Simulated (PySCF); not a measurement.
Predicted microwave data (PBE0/pcSseg-1 in PySCF (dipole) on a GFN2-xTB geometry, gas phase) for one isomer of C10H8O2:

```
Rotational constants : A = 1861, B = 743.3, C = 534.3 MHz
Dipole components    : |μa| = 5.43 D, |μb| = 0.06 D, |μc| = 0.11 D
Inertial defect      : -5.53 u·Å²
κ                    : -0.68
```

Question: Which structure is it? (One computed conformer of each.)
A. `[CH:1]#[C:2][c:3]1[cH:4][cH:5][cH:6][c:7]([C:8](=[O:9])[O:10][CH3:11])[cH:12]1` with C6–C7–C8–O9 0°, C7–C8–O10–C11 180°
B. `[CH:1]#[C:2][c:3]1[cH:4][cH:5][cH:6][c:7]2[c:8]1[O:9][CH2:10][CH2:11][O:12]2` with C7–C8–O9–C10 -14°, C8–O9–C10–C11 45°, O9–C10–C11–O12 -63°, C10–C11–O12–C7 46°
C. `[CH3:1][O:2][C:3](=[O:4])[C:5]#[C:6][c:7]1[cH:8][cH:9][cH:10][cH:11][cH:12]1` with C1–O2–C3–O4 0°
D. `[CH2:1]=[CH:2][c:3]1[cH:4][cH:5][cH:6][c:7]2[c:8]1[CH2:9][O:10][C:11]2=[O:12]` with C1–C2–C3–C4 17°
E. `[CH:1]#[C:2][c:3]1[cH:4][cH:5][cH:6][cH:7][c:8]1[C:9](=[O:10])[O:11][CH3:12]` with C7–C8–C9–O10 -19°, C8–C9–O11–C12 180°

Answer: D. It is C=Cc1cccc2c1COC2=O, an asymmetric top, point group C1. The candidates at the same level (rigid rotor, commonest isotopes):

| SMILES | A (MHz) | B (MHz) | C (MHz) | μa (D) | μb (D) | μc (D) | Δ (u·Å²) | point group | rotor |
| --- | --- | --- | --- | --- | --- | --- | --- | --- | --- |
| COC(=O)C#Cc1ccccc1 | 3454 | 343.8 | 313.3 | 1.79 | 1.91 | 0.00 | -3.18 | Cs | near-prolate asymmetric top |
| C#Cc1cccc2c1OCCO2 | 1459 | 955.1 | 587.8 | 1.70 | 0.78 | 0.01 | -15.59 | C1 | asymmetric top |
| C#Cc1ccccc1C(=O)OC | 1512 | 827.0 | 544.1 | 0.44 | 1.46 | 0.63 | -16.49 | C1 | asymmetric top |
| C=Cc1cccc2c1COC2=O | 1861 | 743.3 | 534.3 | 5.43 | 0.06 | 0.11 | -5.53 | C1 | asymmetric top |
| C#Cc1cccc(C(=O)OC)c1 | 1731 | 590.0 | 441.3 | 0.72 | 1.13 | 0.00 | -3.17 | Cs | asymmetric top |

`COC(=O)C#Cc1ccccc1` has A 86 % too high; `C#Cc1cccc2c1OCCO2` has B 28 % too high; `C#Cc1cccc(C(=O)OC)c1` has B 21 % too low; `C#Cc1ccccc1C(=O)OC` has A 19 % too low. No structure here is proved a minimum.

Timing: 5 timed runs behind this (PBE0/pcSseg-1 NMR shielding; inputs of 20 atoms) needed 46 s to 3.1 min of wall time each (median 62 s), on one thread of Arm Neoverse V1 (where recorded). Some hosts were shared, so the times are rough.
